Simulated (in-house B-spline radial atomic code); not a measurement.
Ionisation energies along the 46-electron series, configuration [Kr] 4d10, as differences of self-consistent energies. NIST's values go from ground level to ground level; the uncertainty of those that are theory runs from under 0.1 % in few-electron ions to several per cent in heavy many-electron ones. Computed with a B-spline radial code for spherical atoms: non-relativistic Hartree-Fock, average of the configuration, point nuclei.

This level leaves out relativity, spin-orbit splitting included, which matters for heavy ions.

| ion | configuration after | ionisation energy (eV) | IE/(q+1)² (eV) | -ε less Coulomb ΔSCF (eV) | tabulated value (eV) | tabulated kind | computed minus tabulated (eV) |
| --- | --- | --- | --- | --- | --- | --- | --- |
| Pu48+ | [Kr] 4d9 | 2788.0 | 1.1612 | 1.7046 | 2774 | tabulated theory | 14 |
| Am49+ | [Kr] 4d9 | 2888.6 | 1.1554 | 1.7064 | 2874 | tabulated theory | 15 |
| Cm50+ | [Kr] 4d9 | 2990.8 | 1.1499 | 1.7081 | 2976 | tabulated theory | 15 |
| Bk51+ | [Kr] 4d9 | 3094.8 | 1.1445 | 1.7098 | 3080 | tabulated theory | 15 |
| Cf52+ | [Kr] 4d9 | ? | ? | ? | ? | tabulated theory | ? |
| Es53+ | [Kr] 4d9 | 3307.9 | 1.1344 | 1.7131 | 3294 | tabulated theory | 14 |
| Fm54+ | [Kr] 4d9 | 3416.9 | 1.1296 | 1.7147 | 3403 | tabulated theory | 14 |
| Md55+ | [Kr] 4d9 | 3527.7 | 1.1249 | 1.7163 | 3513 | tabulated theory | 15 |
| No56+ | [Kr] 4d9 | 3640.2 | 1.1204 | 1.7179 | 3627 | tabulated theory | 13 |
| Lr57+ | [Kr] 4d9 | ? | ? | ? | ? | tabulated theory | ? |
| Rf58+ | [Kr] 4d9 | ? | ? | ? | ? | tabulated theory | ? |
| Db59+ | [Kr] 4d9 | 3988.0 | 1.1078 | 1.7225 | 3975 | tabulated theory | 13 |

(1) Fill in the row of Cf52+.

(2) Fill in the row of Lr57+.

(3) Fill in the row of Rf58+.

Results:

(1) ionisation energy (eV): 3200.5; IE/(q+1)² (eV): 1.1394; -ε less Coulomb ΔSCF (eV): 1.7115; tabulated value (eV): 3186; computed minus tabulated (eV): 14.

(2) ionisation energy (eV): 3754.5; IE/(q+1)² (eV): 1.1161; -ε less Coulomb ΔSCF (eV): 1.7195; tabulated value (eV): 3741; computed minus tabulated (eV): 13.

(3) ionisation energy (eV): 3870.4; IE/(q+1)² (eV): 1.1119; -ε less Coulomb ΔSCF (eV): 1.721; tabulated value (eV): 3857; computed minus tabulated (eV): 13.

Run times: 24 timed runs behind this took 0.04 to 0.09 s of wall time each (median 0.06 s), on one thread (processor not recorded).
